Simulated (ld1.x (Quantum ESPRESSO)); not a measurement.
**scandium (Sc): ultrasoft pseudisation with LDA (PZ), scalar-relativistic reference atom.**

ld1.x (Quantum ESPRESSO) 7.5 was run on this input:

```
&input
   title='Sc', zed=21., rel=1, dft='PZ', iswitch=3,
   config='[Ar] 3d1 4s1.75 4p0',
   nld=3, rlderiv=2.95, eminld=-6.0, emaxld=5.0, deld=0.02
 /
 &inputp
   pseudotype=3, tm=.true., lloc=-2, rcloc=2.45,
   nlcc=.true., new_core_ps=.true.,
   which_augfun='PSQ', rmatch_augfun_nc=.true.,
   file_pseudopw='Sc.UPF', file_wfcaegen='ae.wfc', file_wfcncgen='nc.wfc', file_beta='beta', file_chi='chi', file_wfcusgen='us.wfc'
 /
6
3S  1  0   2.00   0.00  1.70  2.10  0.0
4S  2  0   1.75   0.00  1.70  2.10  0.0
3P  2  1   6.00   0.00  1.70  1.95  0.0
4P  3  1   0.00   0.00  1.70  1.95  0.0
3D  3  2   1.00   0.00  2.35  2.70  0.0
3D  3  2   0.00   0.70  2.35  2.70  0.0
 &test
   configts(1)='3s2 3p6 3d1 4s1.75 4p0'
 /
```

Command:

```bash
ld1.x < Sc.in > Sc.out
```

The program printed (shortened: banner, matrices, multipoles, cross overlaps and the repeated all-electron block are left out):

```
Program LD1 v.7.5
     --------------------------- All-electron run ----------------------------

     Sc
     scalar relativistic calculation

     atomic number is 21.00
     dft =PZ   lsd =0 sic =0 latt =0  beta=0.20 tr2=1.0E-14
     Exchange-correlation= PZ
                           (   1   1   0   0   0   0   0)
     mesh =1173 r(mesh) = 100.03074 a.u. xmin = -7.00 dx = 0.01250
     1 Ry =  13.60569312 eV, c = 137.03599908

     n l     nl                  e(Ry)          e(Ha)          e(eV)
     1 0     1S 1( 2.00)      -322.4251      -161.2125     -4386.8170
     2 0     2S 1( 2.00)       -34.8813       -17.4407      -474.5847
     2 1     2P 1( 6.00)       -28.6394       -14.3197      -389.6591
     3 0     3S 1( 2.00)        -4.1405        -2.0702       -56.3339
     3 1     3P 1( 6.00)        -2.5863        -1.2931       -35.1881
     3 2     3D 1( 1.00)        -0.3674        -0.1837        -4.9984
     4 0     4S 1( 1.75)        -0.4146        -0.2073        -5.6403
     4 1     4P 1( 0.00)        -0.1968        -0.0984        -2.6772

     final scf error:  9.8E-15 reached in  40 iterations

     Etot =   -1524.542995 Ry,    -762.271497 Ha,  -20742.464136 eV

     Ekin =    1535.218532 Ry,     767.609266 Ha,   20887.712227 eV
     Encl =   -3622.798397 Ry,   -1811.399198 Ha,  -49290.683232 eV
     Eh   =     637.142100 Ry,     318.571050 Ha,    8668.759884 eV
     Exc  =     -74.105230 Ry,     -37.052615 Ha,   -1008.253015 eV

     normalization and overlap integrals

     s(1S/1S) =  1.000000  <r> =   0.0732  <r2> =    0.0072  r(max) =   0.0476
     s(2S/2S) =  1.000000  <r> =   0.3446  <r2> =    0.1405  r(max) =   0.2845
     s(2P/2P) =  1.000000  <r> =   0.3082  <r2> =    0.1174  r(max) =   0.2329
     s(3S/3S) =  1.000000  <r> =   1.0771  <r2> =    1.3404  r(max) =   0.9213
     s(3P/3P) =  1.000000  <r> =   1.1705  <r2> =    1.6185  r(max) =   0.9685
     s(3D/3D) =  1.000000  <r> =   1.8124  <r2> =    4.4433  r(max) =   1.0974
     s(4S/4S) =  1.000000  <r> =   3.5843  <r2> =   14.7219  r(max) =   3.0207
     s(4P/4P) =  1.000000  <r> =   4.6671  <r2> =   25.1877  r(max) =   3.8786

     ------------------------ End of All-electron run ------------------------

     --------------------- Generating US pseudopotential ---------------------

      Generating local potential from pseudized AE potential:
      Matching radius rcloc =   2.4500
      Enforcing V''(0)=0 (lloc=-2)

      Local pseudo, rcloc= 2.473 Estimated cut-off energy=     5.22 Ry

      Computing core charge for nlcc:

       r > 0.56 : true rho core
      Core charge pseudized with two Bessel functions
      Integrated core pseudo-charge :   6.11
      Wfc-us  3S rcutus= 2.076  Estimated cut-off energy=    13.00 Ry
      Wfc-us  4S rcutus= 2.076  Estimated cut-off energy=    26.95 Ry
      Wfc-us  3P rcutus= 1.926  Estimated cut-off energy=    22.68 Ry
      Wfc-us  4P rcutus= 1.926  Estimated cut-off energy=    42.56 Ry
      Wfc-us  3D rcutus= 2.733  Estimated cut-off energy=    15.57 Ry
      Wfc-us  3D rcutus= 2.733  Estimated cut-off energy=    29.19 Ry

     Q pseudized with Bessel functions
     Expected ecutrho=     109.3433 due to l1=  1   l2=  2

     ------------------- End of pseudopotential generation -------------------

     Computing logarithmic derivative in   2.96461
     Computing logarithmic derivative in   2.96461
     Computing the partial wave expansion
     R is outside the sphere for l=    0 j= 0.00
     R is outside the sphere for l=    0 j= 0.00
     R is outside the sphere for l=    1 j= 0.00
     R is outside the sphere for l=    1 j= 0.00
     R is outside the sphere for l=    2 j= 0.00
     R is outside the sphere for l=    2 j= 0.00

     ---------------------- Testing the pseudopotential ----------------------

     Sc
     scalar relativistic calculation

     atomic number is 21.00   valence charge is 11.00
     dft =PZ   lsd =0 sic =0 latt =0  beta=0.20 tr2=1.0E-14
     mesh =1173 r(mesh) = 100.03074 xmin = -7.00 dx = 0.01250

     n l     nl             e AE (Ry)        e PS (Ry)    De AE-PS (Ry)
     1 0     3S   1( 2.00)       -4.14047       -4.14044       -0.00003
     2 1     3P   1( 6.00)       -2.58627       -2.58625       -0.00003
     3 2     3D   1( 1.00)       -0.36738       -0.36736       -0.00002
     2 0     4S   1( 1.75)       -0.41455       -0.41455       -0.00000
     3 1     4P   1( 0.00)       -0.19677       -0.19677       -0.00000

     eps = 2.5E-15  iter =  4

     Etot =   -1524.542995 Ry,    -762.271497 Ha,  -20742.464136 eV
     Etotps =  -117.159295 Ry,     -58.579647 Ha,   -1594.033414 eV

     Ekin =      23.186527 Ry,      11.593263 Ha,     315.468765 eV
     Encl =    -154.156008 Ry,     -77.078004 Ha,   -2097.399344 eV
     Ehrt =      74.318704 Ry,      37.159352 Ha,    1011.157486 eV
     Ecxc =     -35.662059 Ry,     -17.831030 Ha,    -485.207033 eV
     (Ecc =     -20.868294 Ry,     -10.434147 Ha,    -283.927606 eV)
     Epseu=     -24.846458 Ry,     -12.423229 Ha,    -338.053288 eV

     ---------------------- End of pseudopotential test ----------------------
```

Generation and configuration tests took about 1.7 s on one core of a shared server CPU.

Transferability test of the new file with ld1.x, input:

```
&input
   title='Sc', zed=21., rel=1, dft='PZ', iswitch=2,
   config='[Ar] 3d1 4s1.75 4p0'
 /
 &test
   file_pseudo='Sc.UPF', nconf=10,
   configts(1)='3s2 3p6 3d1 4s1.75 4p0',
   configts(2)='3s2 3p6 3d1 4s2 4p0',
   configts(3)='3s2 3p6 3d1 4s1 4p0',
   configts(4)='3s2 3p6 3d1 4s0 4p0',
   configts(5)='3s2 3p6 3d1 4s1 4p1',
   configts(6)='3s2 3p5 3d1 4s2 4p0',
   configts(7)='3s2 3p6 3d0 4s2 4p1',
   configts(8)='3s2 3p6 3d1 4s0 4p2',
   configts(9)='3s2 3p6 3d1 4s1.75 4p0', lsdts(9)=1,
   configts(10)='3s2 3p6 3d1 4s2 4p0', lsdts(10)=1
 /
```

```bash
ld1.x < Sc.test.in > Sc.test.out
```

Pseudopotential blocks of its output, shortened (energy terms left out; the distinct warnings before each block abridged to one line each):

```
     ---------------------- Testing the pseudopotential ----------------------

     n l     nl             e AE (Ry)        e PS (Ry)    De AE-PS (Ry)
     1 0     3S   1( 2.00)       -4.14047       -4.14044       -0.00003
     2 1     3P   1( 6.00)       -2.58627       -2.58625       -0.00003
     3 2     3D   1( 1.00)       -0.36738       -0.36736       -0.00002
     2 0     4S   1( 1.75)       -0.41455       -0.41455       -0.00000
     3 1     4P   1( 0.00)       -0.19677       -0.19677       -0.00000

     eps = 2.5E-15  iter =  4

     Etot =   -1524.542995 Ry,    -762.271497 Ha,  -20742.464136 eV
     Etotps =  -117.159295 Ry,     -58.579647 Ha,   -1594.033414 eV

     ---------------------- End of pseudopotential test ----------------------

          ---------------------- Testing the pseudopotential ----------------------

     n l     nl             e AE (Ry)        e PS (Ry)    De AE-PS (Ry)
     1 0     3S   1( 2.00)       -4.02086       -4.02080       -0.00006
     2 1     3P   1( 6.00)       -2.46669       -2.46666       -0.00003
     3 2     3D   1( 1.00)       -0.25173       -0.25168       -0.00005
     2 0     4S   1( 2.00)       -0.31591       -0.31591       -0.00001
     3 1     4P   1( 0.00)       -0.11197       -0.11199        0.00001

     eps = 5.3E-15  iter = 12

     Etot =   -1524.634206 Ry,    -762.317103 Ha,  -20743.705129 eV
     Etotps =  -117.250511 Ry,     -58.625255 Ha,   -1595.274466 eV
     dEtot_ae =      -0.091211 Ry
     dEtot_ps =      -0.091216 Ry,   Delta E=       0.000004 Ry

     ---------------------- End of pseudopotential test ----------------------

          ---------------------- Testing the pseudopotential ----------------------

     n l     nl             e AE (Ry)        e PS (Ry)    De AE-PS (Ry)
     1 0     3S   1( 2.00)       -4.54140       -4.54162        0.00023
     2 1     3P   1( 6.00)       -2.98653       -2.98674        0.00022
     3 2     3D   1( 1.00)       -0.75178       -0.75183        0.00004
     2 0     4S   1( 1.00)       -0.73201       -0.73208        0.00007
     3 1     4P   1( 0.00)       -0.47594       -0.47574       -0.00020

     eps = 1.8E-16  iter =  9

     Etot =   -1524.114782 Ry,    -762.057391 Ha,  -20736.638005 eV
     Etotps =  -116.731039 Ry,     -58.365520 Ha,   -1588.206698 eV
     dEtot_ae =       0.428213 Ry
     dEtot_ps =       0.428256 Ry,   Delta E=      -0.000043 Ry

     ---------------------- End of pseudopotential test ----------------------

          BEWARE! Errors in PS-KS equations
     Warning: n=1, l=0 expected 0 nodes, found 1
     Warning: n=2, l=0 expected 1 nodes, found 3
     Warning: n=2, l=1 expected 0 nodes, found 1
     ---------------------- Testing the pseudopotential ----------------------

     n l     nl             e AE (Ry)        e PS (Ry)    De AE-PS (Ry)
     1 0     3S   1( 2.00)       -5.15647       -5.84556        0.68909  !
     2 1     3P   1( 6.00)       -3.59895       -4.26912        0.67016  !
     3 2     3D   1( 1.00)       -1.33233       -1.35087        0.01854  !
     2 0     4S   1( 0.00)       -1.16448       -1.16448        0.00000
     3 1     4P   1( 0.00)       -0.85389       -0.85389        0.00000

     eps = 2.4E-19  iter =  6

     Etot =   -1523.162165 Ry,    -761.581083 Ha,  -20723.676996 eV
     Etotps =   -59.524986 Ry,     -29.762493 Ha,    -809.878694 eV
     dEtot_ae =       1.380829 Ry
     dEtot_ps =      57.634309 Ry,   Delta E=     -56.253480 Ry

     ---------------------- End of pseudopotential test ----------------------

          ---------------------- Testing the pseudopotential ----------------------

     n l     nl             e AE (Ry)        e PS (Ry)    De AE-PS (Ry)
     1 0     3S   1( 2.00)       -4.11595       -4.12088        0.00493
     2 1     3P   1( 6.00)       -2.56118       -2.56634        0.00516  !
     3 2     3D   1( 1.00)       -0.33592       -0.33744        0.00151
     2 0     4S   1( 1.00)       -0.36851       -0.36918        0.00067
     3 1     4P   1( 1.00)       -0.15433       -0.15391       -0.00042

     eps = 1.5E-15  iter =  9

     Etot =   -1524.425362 Ry,    -762.212681 Ha,  -20740.863658 eV
     Etotps =  -117.041191 Ry,     -58.520595 Ha,   -1592.426525 eV
     dEtot_ae =       0.117633 Ry
     dEtot_ps =       0.118104 Ry,   Delta E=      -0.000471 Ry

     ---------------------- End of pseudopotential test ----------------------
```

The test run then stopped with an error in chargeps: “negative rho”.
